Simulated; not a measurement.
Reactions of C3H7NSi (`C=C[SiH2]C=N`).

Isolated molecules relaxed with PBE0-D4/def2-TZVP; ΔE leaves out vibrations. CCSD(T)/CBS is the MP2 limit (def2-TZVPP, def2-QZVPP) plus CCSD(T) − MP2 in def2-TZVPP, frozen cores. This one scheme is used for every species. Functionals use def2-TZVPP. For Br, Ge outer-core shells are correlated without core-valence functions, which leaves a few kJ/mol of doubt a bond. Scalar relativity is left out up to krypton. One conformer a species, not always the lowest.

```
                                                               reaction  ωB97X-V (kJ/mol)  ωB97M-V (kJ/mol)
            `C=C[SiH2]C=N` + `BN[SiH2]F` → `BN[SiH2]C=C` + `N=C[SiH2]F`                12                12
                                      `C=C[SiH2]C=N` → `C=C=C(N)[SiH3]`                49                47
          `C=C[SiH2]C=N` + `C[SiH](F)S` → `N=C[SiH2]F` + `C=C[SiH](C)S`                 8                 8
`C=C[SiH2]C=N` + `C[SiH2]N[SiH2]O` → `C=C[SiH2]N[SiH2]O` + `C[SiH2]C=N`                -1                -1
                         `C=C[SiH2]C=N` + CH₃SH → `C=CSC` + `N=C[SiH3]`                31                33
                           `C=C[SiH2]C=N` + HBr → `C=C[SiH2]Br` + `C=N`              -108              -109
           `C=C[SiH2]C=N` + `[SH][GeH3]` → `C=C[SiH2][S][GeH3]` + `C=N`               -80               -81
    `C=C[SiH2]C=N` + `C[Si](F)(F)Cl` → `C[SiH2]C=N` + `C=C[Si](F)(F)Cl`                 5                 5
                              `C=C[SiH2]C=N` + H₂ → `C=N` + `C=C[SiH3]`               -33               -31
    `C=C[SiH2]C=N` + `CS[SiH](Cl)Cl` → `C=C[SiH2]S[SiH](Cl)Cl` + `CC=N`              -114              -115
```

Question: Give the CCSD(T)/CBS values in the same order. (An estimate is asked.)

Answer: The calculation gave: 12, 54, 7, 0, 33, -111, -84, 5, -30, -115 kJ/mol.

Largest T1 diagnostic: 0.013, for `C=C=C(N)[SiH3]`.

Wall-clock times of runs on species here (2 to 15 atoms): PBE0-D4/def2-TZVPP single point (25 runs), 0.05 to 9.5 s each on 2 to 4 threads, plus one NVIDIA H100 GPU for 4 of the runs; PBE0-D4/def2-TZVP vibrational analysis (21 runs), 0.15 s to 8.4 min each on 2 to 4 threads, plus one NVIDIA H100 GPU for one of the runs. They ran on various AMD EPYC, Arm Neoverse and Intel Xeon processors (where recorded). Some hosts and some GPUs were shared, and the program was a development build.
